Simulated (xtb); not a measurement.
xtb input (GFN2-xTB):

```bash
xtb mol.xyz --gfn 2 --sp --chrg 0 --uhf 1
```
mol.xyz:
```
5

O      0.43423239    -0.69934071    -1.18515025
S     -0.28043456     0.01828149     0.09132429
O      0.26531555    -0.57106084     1.29921777
O     -0.22585736     1.43341129    -0.18149112
H      0.69742826    -1.59658158    -0.92180003
```

Output:

```
-----------------------------------------------------------
     |                   =====================                   |
     |                           x T B                           |
     |                   =====================                   |
     |                         S. Grimme                         |
     |          Mulliken Center for Theoretical Chemistry        |
     |                    University of Bonn                     |
      -----------------------------------------------------------

   xtb is free software: you can redistribute it and/or modify it under
   the terms of the GNU Lesser General Public License as published by
   the Free Software Foundation, either version 3 of the License, or
   (at your option) any later version.

   xtb is distributed in the hope that it will be useful,
   but WITHOUT ANY WARRANTY; without even the implied warranty of
   MERCHANTABILITY or FITNESS FOR A PARTICULAR PURPOSE.  See the
   GNU Lesser General Public License for more details.

   Cite this work as:
   * C. Bannwarth, E. Caldeweyher, S. Ehlert, A. Hansen, P. Pracht,
     J. Seibert, S. Spicher, S. Grimme, WIREs Comput. Mol. Sci., 2020, 11,
     e01493. DOI: 10.1002/wcms.1493

   for GFN2-xTB:
   * C. Bannwarth, S. Ehlert and S. Grimme., J. Chem. Theory Comput., 2019,
     15, 1652-1671. DOI: 10.1021/acs.jctc.8b01176
   for GFN1-xTB:
   * S. Grimme, C. Bannwarth, P. Shushkov, J. Chem. Theory Comput., 2017,
     13, 1989-2009. DOI: 10.1021/acs.jctc.7b00118
   for GFN0-xTB:
   * P. Pracht, E. Caldeweyher, S. Ehlert, S. Grimme, ChemRxiv, 2019, preprint.
     DOI: 10.26434/chemrxiv.8326202.v1
   for GFN-FF:
   * S. Spicher and S. Grimme, Angew. Chem. Int. Ed., 2020, 59, 15665-15673.
     DOI: 10.1002/anie.202004239

   for ALPB and GBSA implicit solvation:
   * S. Ehlert, M. Stahn, S. Spicher, S. Grimme, J. Chem. Theory Comput.,
     2021, 17, 4250-4261. DOI: 10.1021/acs.jctc.1c00471

   for ddCOSMO and CPCM-X implicit solvation:
   * M. Stahn, S. Ehlert, S. Grimme, J. Phys. Chem. A,
     2023, XX, XXXX-XXXX. DOI: 10.1021/acs.jpca.3c04382

   for DFT-D4:
   * E. Caldeweyher, C. Bannwarth and S. Grimme, J. Chem. Phys., 2017,
     147, 034112. DOI: 10.1063/1.4993215
   * E. Caldeweyher, S. Ehlert, A. Hansen, H. Neugebauer, S. Spicher,
     C. Bannwarth and S. Grimme, J. Chem. Phys., 2019, 150, 154122.
     DOI: 10.1063/1.5090222
   * E. Caldeweyher, J.-M. Mewes, S. Ehlert and S. Grimme, Phys. Chem. Chem. Phys.
     2020, 22, 8499-8512. DOI: 10.1039/D0CP00502A

   for sTDA-xTB:
   * S. Grimme and C. Bannwarth, J. Chem. Phys., 2016, 145, 054103.
     DOI: 10.1063/1.4959605

   in the mass-spec context:
   * V. Asgeirsson, C. Bauer and S. Grimme, Chem. Sci., 2017, 8, 4879.
[...]
      -------------------------------------------------------------
                  HL-Gap            0.2554874 Eh            6.9522 eV
             Fermi-level           -0.3570988 Eh           -9.7172 eV

 SCC (total)                   0 d,  0 h,  0 min,  0.003 sec
 SCC setup                      ...        0 min,  0.000 sec (  2.043%)
 Dispersion                     ...        0 min,  0.000 sec (  0.847%)
 classical contributions        ...        0 min,  0.000 sec (  0.407%)
 integral evaluation            ...        0 min,  0.000 sec ( 14.373%)
 iterations                     ...        0 min,  0.002 sec ( 52.578%)
 molecular gradient             ...        0 min,  0.001 sec ( 25.831%)
 printout                       ...        0 min,  0.000 sec (  3.641%)

         :::::::::::::::::::::::::::::::::::::::::::::::::::::
         ::                     SUMMARY                     ::
         :::::::::::::::::::::::::::::::::::::::::::::::::::::
         :: total energy             -15.901641927077 Eh    ::
         :: gradient norm              0.029064172193 Eh/a0 ::
         :: HOMO-LUMO gap              6.952165148647 eV    ::
         ::.................................................::
         :: SCC energy               -15.962755652395 Eh    ::
         :: -> isotropic ES            0.060325418623 Eh    ::
         :: -> anisotropic ES          0.006457324820 Eh    ::
         :: -> anisotropic XC         -0.001930211963 Eh    ::
         :: -> dispersion             -0.002468295833 Eh    ::
         :: repulsion energy           0.061113725318 Eh    ::
         :: add. restraining           0.000000000000 Eh    ::
         :: total charge              -0.000000000000 e     ::
         :::::::::::::::::::::::::::::::::::::::::::::::::::::

           -------------------------------------------------
          |                Property Printout                |
           -------------------------------------------------

    * Orbital Energies and Occupations

         #    Occupation            Energy/Eh            Energy/eV
      -------------------------------------------------------------
         1        2.0000           -0.8223358             -22.3769
         2        2.0000           -0.7415173             -20.1777
         3        2.0000           -0.7035240             -19.1439
         4        2.0000           -0.6618590             -18.0101
         5        2.0000           -0.6179921             -16.8164
         6        2.0000           -0.5829461             -15.8628
         7        2.0000           -0.5662369             -15.4081
         8        2.0000           -0.5434053             -14.7868
         9        2.0000           -0.5174481             -14.0805
        10        2.0000           -0.4892305             -13.3126
        11        2.0000           -0.4879671             -13.2783
        12        2.0000           -0.4765723             -12.9682
        13        1.0000           -0.4024368             -10.9509 (HOMO)
Note: The following floating-point exceptions are signalling: IEEE_DENORMAL
normal termination of xtb
        14                         -0.1469494              -3.9987 (LUMO)
        15                         -0.1138114              -3.0970
        16                         -0.0615902              -1.6760
        17                          0.0694045               1.8886
        18                          0.0926977               2.5224
        19                          0.1667199               4.5367
        20                          0.2476954               6.7401
        21                          0.9146017              24.8876
        22                          1.0984156              29.8894
      -------------------------------------------------------------
                  HL-Gap            0.2554874 Eh            6.9522 eV
             Fermi-level           -0.3570988 Eh           -9.7172 eV

     #   Z          covCN         q      C6AA      α(0)
     1   8 O        1.661    -0.493    22.740     6.438
     2  16 S        2.592     1.155   102.320    17.025
     3   8 O        0.860    -0.520    24.223     6.599
     4   8 O        0.860    -0.486    23.486     6.498
     5   1 H        0.820     0.344     0.600     1.215

 Mol. C6AA /au·bohr⁶  :        637.887204
 Mol. C8AA /au·bohr⁸  :      19000.547125
 Mol. α(0) /au        :         37.773813

Wiberg/Mayer (AO) data.
largest (>0.10) Wiberg bond orders for each atom

 ---------------------------------------------------------------------------
     #   Z sym  total        # sym  WBO       # sym  WBO       # sym  WBO
 ---------------------------------------------------------------------------
     1   8 O    2.104 --     2 S    1.051     5 H    0.861     3 O    0.105
     2  16 S    4.461 --     4 O    1.723     3 O    1.679     1 O    1.051
     3   8 O    1.967 --     2 S    1.679     4 O    0.181     1 O    0.105
     4   8 O    2.001 --     2 S    1.723     3 O    0.181
     5   1 H    0.881 --     1 O    0.861
 ---------------------------------------------------------------------------

Topologies differ in total number of bonds
Writing topology from bond orders to xtbtopo.mol

molecular dipole:
                 x           y           z       tot (Debye)
 q only:       -0.616      -1.104      -0.405
   full:       -0.353      -1.216      -0.425       3.394
molecular quadrupole (traceless):
                xx          xy          yy          xz          yz          zz
 q only:        3.613      -0.018       0.206      -1.051       3.278      -3.819
  q+dip:        4.152       0.099       0.627      -0.838       3.734      -4.778
   full:        4.183      -0.028       0.598      -1.012       3.955      -4.781

           -------------------------------------------------
          | TOTAL ENERGY              -15.901641927077 Eh   |
          | GRADIENT NORM               0.029064172193 Eh/α |
          | HOMO-LUMO GAP               6.952165148647 eV   |
           -------------------------------------------------

------------------------------------------------------------------------
------------------------------------------------------------------------
 total:
 SCF:
```
